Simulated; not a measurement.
Correlation energies from several functionals, in hartree. Species: Rb4+ [Ar] 3d10 4s2 4p3; Cs4+ [Kr] 4d10 5s2 5p3. All-electron calculation, non-relativistic Kohn-Sham, PBE, spin-polarised, spherical densities, point nucleus. Program: a radial shooting solver on a logarithmic mesh with Libxc functionals. Every spin shell is full or empty, so the densities are truly spherical. Functionals are evaluated on that one density, not self-consistently.

functional     Rb4+     Cs4+
PW92        -3.1305  -5.0575
PZ          -3.1246  -5.0545
Chachiyo    -3.0851  -4.9929
PBE         -1.6466  -2.8091
PBEsol      -1.8860  -3.1782
LYP         -1.6388  -2.6444
PW91        -1.7962  -3.0426
OP (B88)    -1.5782  -2.5666
TPSS        -1.6499  -2.8096
revTPSS     -1.6721  -2.8399
SCAN        -1.6505  -2.8063
B95         -2.0137  -3.4713
Tao-Mo      -1.5760  -2.7182

Timing: of two timed runs behind this, the shorter needed 0.16 s of wall time and the longer 0.21 s, on one thread of Arm Neoverse V2. The hosts were shared with other jobs, which can slow a run.
